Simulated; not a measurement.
Reactions of C₂H₄ClFSi (`C=C(F)[SiH2]Cl`).

Calculated with an electronic-structure code (gas phase, PBE0-D4/def2-TZVP geometries, no zero-point term in ΔE). CCSD(T)/CBS adds triple-zeta CCSD(T) − MP2 to the extrapolated MP2 energy (def2 sets, frozen cores). This one scheme is used for every species. Functionals use def2-TZVPP. For Ge, Mg outer-core shells are correlated without core-valence functions, which leaves a few kJ/mol of doubt a bond. Scalar relativity is left out up to krypton. Each species was taken in one conformer, which may not be the lowest. Close contacts that the SMILES don't draw, and that count in the energies: Al···F 2.08 Å in `C=C(F)[SiH2][O][AlH2]`.

```json
{"reaction": "`C=C(F)[SiH2]Cl` + `[AlH2][O][SiH2][AlH2]` → `C=C(F)[SiH2][O][AlH2]` + `[AlH2][SiH2]Cl`", "PBE-D4 (kJ/mol)": "-30", "B2PLYP (kJ/mol)": "-29", "CCSD/CBS(def2) (kJ/mol)": "-35"}
{"reaction": "`C=C(F)[SiH2]Cl` + `F[SiH]([SiH3])Cl` → `F[SiH]([SiH3])[SiH2]Cl` + `C=C(F)Cl`", "PBE-D4 (kJ/mol)": "142", "B2PLYP (kJ/mol)": "168", "CCSD/CBS(def2) (kJ/mol)": "172"}
{"reaction": "`C=C(F)[SiH2]Cl` + `OC[BH][AlH2]` → `C=C(F)[SiH2][AlH2]` + `OCBCl`", "PBE-D4 (kJ/mol)": "-56", "B2PLYP (kJ/mol)": "-44", "CCSD/CBS(def2) (kJ/mol)": "-40"}
{"reaction": "`C=C(F)[SiH2]Cl` + `C[N](C)[Ge][OH]` → `C=C(F)[SiH2]O` + `C[N](C)[Ge][Cl]`", "PBE-D4 (kJ/mol)": "-49", "B2PLYP (kJ/mol)": "-53", "CCSD/CBS(def2) (kJ/mol)": "-53"}
{"reaction": "`C=C(F)[SiH2]Cl` + `N[SiH3]` → `C=C(F)[SiH2]N` + `[SiH3]Cl`", "PBE-D4 (kJ/mol)": "-6", "B2PLYP (kJ/mol)": "-8", "CCSD/CBS(def2) (kJ/mol)": "-8"}
{"reaction": "`C=C(F)[SiH2]Cl` + `CS[SiH](Cl)Cl` → `Cl[SiH2]S[SiH](Cl)Cl` + `C=C(C)F`", "PBE-D4 (kJ/mol)": "-101", "B2PLYP (kJ/mol)": "-98", "CCSD/CBS(def2) (kJ/mol)": "-101"}
{"reaction": "`C=C(F)[SiH2]Cl` + `N[SiH2]SS` → `SS[SiH2]Cl` + `C=C(F)[SiH2]N`", "PBE-D4 (kJ/mol)": "4", "B2PLYP (kJ/mol)": "4", "CCSD/CBS(def2) (kJ/mol)": "3"}
{"reaction": "`C=C(F)[SiH2]Cl` + `C[SiH2]F` → `C[SiH](F)[SiH2]Cl` + `C=CF`", "PBE-D4 (kJ/mol)": "-7", "B2PLYP (kJ/mol)": "8", "CCSD/CBS(def2) (kJ/mol)": "6"}
{"reaction": "`C=C(F)[SiH2]Cl` + silanol → `C=C(F)O[SiH3]` + `[SiH3]Cl`", "PBE-D4 (kJ/mol)": "32", "B2PLYP (kJ/mol)": "33", "CCSD/CBS(def2) (kJ/mol)": "41"}
{"reaction": "`C=C(F)[SiH2]Cl` + `[CH3][Mg][NH2]` → `C=C(F)[SiH2]N` + `[CH3][Mg][Cl]`", "PBE-D4 (kJ/mol)": "-101", "B2PLYP (kJ/mol)": "-108", "CCSD/CBS(def2) (kJ/mol)": "-109"}
```

Q: Give the CCSD(T)/CBS values in the same order. (Best estimate.)

A: the program gave: -37, 169, -44, -52, -8, -101, 3, 6, 42, -106 kJ/mol.

Largest T1 diagnostic: 0.014, for `C[N](C)[Ge][Cl]`.

Wall-clock times of runs on species here (5 to 12 atoms): PBE-D4/def2-TZVPP single point (28 runs), 0.65 to 10 s each on 2 to 4 threads, plus one NVIDIA H100 GPU for one of the runs; PBE0-D4/def2-TZVPP single point (28 runs), 0.6 to 12 s each on 2 to 4 threads, plus one NVIDIA H100 GPU for one of the runs; PBE0-D4/def2-TZVP relaxation (28 runs), 2.9 s to 2.4 min each on 2 to 4 threads, plus one NVIDIA H100 GPU for one of the runs; PBE0-D4/def2-TZVP vibrational analysis (20 runs), 13 s to 8.4 min each on 2 to 4 threads; CCSD(T)/def2-TZVPP single point (28 runs), 1.9 s to 6.9 min each on 2 to 4 threads, plus one NVIDIA H100 GPU for 3 of the runs. They ran on various AMD EPYC, Arm Neoverse and Intel Xeon processors (where recorded). Some hosts and some GPUs were shared, and the program was a development build.
